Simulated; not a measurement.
`[CH3][Al]([OH])[AlH2]` + CH₃NH₂ → `C[NH][AlH2]` + `[CH3][AlH][OH]` at 400 K and 1 bar (cleavage of the Al–Al bond).

Gas-phase electronic energies from the program, PBE0-D4/def2-TZVP geometries. CCSD(T)/CBS adds triple-zeta CCSD(T) − MP2 to the extrapolated MP2 energy (def2 sets, frozen cores). Each species was taken in one conformer, which may not be the lowest.

| species | CCSD(T)/CBS energy (Eh) | H − E (kJ/mol) | S (J/(mol·K)) |
| --- | --- | --- | --- |
| `[CH3][Al]([OH])[AlH2]` | -600.90874 | 201.7 | 418.6 |
| CH₃NH₂ | -95.75281 | 185.4 | 256.0 |
| `C[NH][AlH2]` | -338.38977 | 203.1 | 318.3 |
| `[CH3][AlH][OH]` | -358.31021 | 173.0 | 332.2 |

H − E and S are ideal-gas, rigid-rotor, harmonic terms from PBE0-D4/def2-TZVP, for one conformer and one mirror image of each species. 1 Eh = 2625.50 kJ/mol, R = 8.31446 J/(mol·K).

Task: By hand: ΔE, ΔH, ΔS and ΔG.

Result: ΔE = (-338.38977) + (-358.31021) − (-600.90874) − (-95.75281) = -0.03843 Eh = -100.9 kJ/mol. Δ(H − E) = 203.1 + 173.0 − 201.7 − 185.4 = -11.0, so ΔH = -111.9 kJ/mol. ΔS = 318.3 + 332.2 − 418.6 − 256.0 = -24.1 J/(mol·K). ΔG = -111.9 − 400 × (-24.1)/1000 = -102.3 kJ/mol.

Task: By hand: the equilibrium constant, and the temperature at which ΔG would vanish if ΔH and ΔS stayed fixed.

Result: log₁₀ K = −ΔG/(RT ln 10) = 13.4. ΔG = 0 at ΔH/ΔS = 4643 K, far beyond where these terms or the molecules hold.

ΔH outweighs TΔS. A doubt of 5 kJ/mol in ΔE shifts log₁₀ K by 0.7 here. Other conformers and mirror images would add mixing entropy, several J/(mol·K) or more a flexible species. Modes under 60 cm⁻¹, often nearly free rotors, make the harmonic entropy too high. These are equilibria of isolated gas molecules and say nothing of rates. Largest T1 diagnostic: 0.012 (customary marks: 0.02 for closed shells, 0.045 for open ones).

Wall times of runs on species here (7 to 10 atoms): PBE0-D4/def2-TZVP relaxation (4 runs), 4.4 s to 3.6 min each; PBE0-D4/def2-TZVP vibrational analysis (4 runs), 25 s to 2.6 min each. They ran on 2 threads of Arm Neoverse V1 (where recorded). Some hosts were shared with other jobs. The program was a development build.
